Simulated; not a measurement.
Minus the highest occupied eigenvalue as an estimate of the ionisation energy, Rn20+ to Rn39+. The LB94 potential has the -1/r tail that LDA and GGA lack but no energy functional. Method: non-relativistic Kohn-Sham, LB94 model potential, spin-polarised, spherical densities, point nucleus; open shells are filled with parallel spins first (spin-orbit coupling, left out, can overturn this in heavy ions); relativity is left out, which matters for an element this heavy; computed with a radial shooting solver on a logarithmic mesh with Libxc functionals.

species           configuration     HOMO  -e(HOMO) (eV)  <r> (bohr)  IE, NIST (eV)    kind
Rn20+    [Kr] 4d10 4f14 5s2 5p4  5p down         529.22       0.812            550  theory
Rn21+    [Kr] 4d10 4f14 5s2 5p3    5p up         559.11       0.807            580  theory
Rn22+    [Kr] 4d10 4f14 5s2 5p2    5p up         587.90       0.799            640  theory
Rn23+    [Kr] 4d10 4f14 5s2 5p1    5p up         617.17       0.791            680  theory
Rn24+        [Kr] 4d10 4f14 5s2       5s         694.07       0.763            760  theory
Rn25+        [Kr] 4d10 4f14 5s1    5s up         725.22       0.757            800  theory
Rn26+            [Kr] 4d10 4f14       4f         913.30       0.383            850  theory
Rn27+            [Kr] 4d10 4f13  4f down         967.81       0.379            920  theory
Rn28+            [Kr] 4d10 4f12  4f down         1023.4       0.374            980  theory
Rn29+            [Kr] 4d10 4f11  4f down         1080.1       0.369           1050  theory
Rn30+            [Kr] 4d10 4f10  4f down         1137.8       0.365           1110  theory
Rn31+             [Kr] 4d10 4f9  4f down         1196.5       0.360           1180  theory
Rn32+             [Kr] 4d10 4f8  4f down         1256.2       0.356           1250  theory
Rn33+             [Kr] 4d10 4f7    4f up         1328.0       0.352           1310  theory
Rn34+             [Kr] 4d10 4f6    4f up         1390.4       0.348           1390  theory
Rn35+             [Kr] 4d10 4f5    4f up         1453.8       0.344           1460  theory
Rn36+             [Kr] 4d10 4f4    4f up         1518.1       0.340           1520  theory
Rn37+             [Kr] 4d10 4f3    4f up         1583.5       0.337           1590  theory
Rn38+             [Kr] 4d10 4f2    4f up         1649.7       0.333           1660  theory
Rn39+             [Kr] 4d10 4f1    4f up         1717.0       0.330           1720  theory

Reference values: NIST Atomic Spectra Database (exp. = measured, semi-emp. = semi-empirical, theory = theoretical value adopted there). Relativity is left out here, which matters for elements this heavy. Open shells are spherical and high-spin; term and fine-structure splittings are not resolved. For the highly charged ions the gap to NIST does not measure LB94 alone. Relativity, which these runs lack, binds the s electron of Rn25+ more strongly by about 9 eV (Dirac minus Schroedinger energy of a one-electron ion with the same level; inner penetration adds to it), while NIST minus -e(HOMO) is 74.777 eV. Steps in the NIST column where removal passes from j = l + 1/2 to j = l - 1/2 have no counterpart in these runs.

Cost: 20 timed runs behind this took 0.19 to 0.31 s of wall time each (median 0.23 s), on one thread (processor not recorded).
